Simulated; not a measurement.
Results of a calculation; reference values are marked as such.
All-electron atom: Hg3+ in [Xe] 4f14 5d9. Level of theory: non-relativistic Kohn-Sham, revTPSS, spin-unpolarised, spherical densities, point nucleus; meta-GGA in the generalised Kohn-Sham scheme; relativity is left out, which matters for an element this heavy (a radial shooting solver on a logarithmic mesh with Libxc functionals).

Local quantities along the radius. ELF = 1/(1 + alpha^2) is the electron localisation function; alpha = (tau - tau_W)/tau_unif compares the Pauli kinetic energy density with that of the uniform gas.

r (bohr)	ELF	alpha
0.001559	0.999	0.02705
0.001815	0.999	0.02858
0.002113	0.999	0.03048
0.00246	0.999	0.03286
0.002864	0.999	0.03586
0.003334	0.998	0.03971
0.003882	0.998	0.04472
0.004519	0.997	0.05136
0.005261	0.996	0.06034
0.006124	0.995	0.07276
0.00713	0.992	0.09042
0.0083	0.987	0.1162
0.009662	0.977	0.1550
0.01125	0.956	0.2151
0.0131	0.912	0.3100
0.01524	0.825	0.4601
0.01775	0.679	0.6882
0.02066	0.503	0.9943
0.02405	0.372	1.298
0.028	0.329	1.428
0.0326	0.376	1.288
0.03795	0.495	1.009
0.04418	0.627	0.7712
0.05143	0.705	0.6465
0.05987	0.707	0.6438
0.0697	0.625	0.7748
0.0818	0.474	1.053
0.09523	0.378	1.283
0.1109	0.410	1.200
0.1291	0.547	0.9094
0.1502	0.670	0.7017
0.1749	0.685	0.6785
0.2036	0.550	0.9051
0.237	0.342	1.387
0.276	0.311	1.489
0.3213	0.493	1.014
0.374	0.677	0.6900
0.4354	0.726	0.6138
0.5069	0.649	0.7355
0.5901	0.445	1.116
0.6869	0.278	1.612
0.7997	0.330	1.425
0.931	0.560	0.8863
1.084	0.706	0.6446
1.262	0.709	0.6402
1.469	0.616	0.7889
1.71	0.452	1.101
1.991	0.265	1.666
2.318	0.120	2.712
2.698	0.042	4.795
3.141	0.011	9.469
3.656	0.002	21.82
4.257	0.000	61.32
4.955	0.000	218.3

On this mesh the ELF has minima near r = 0.028, 0.095, 0.28, 0.69 bohr, which separate the shells, and maxima near 0.060 (0.71), 0.17 (0.68), 0.44 (0.73), 1.3 (0.71).

Timing: the run behind this took 0.13 s of wall time on one thread (processor not recorded).
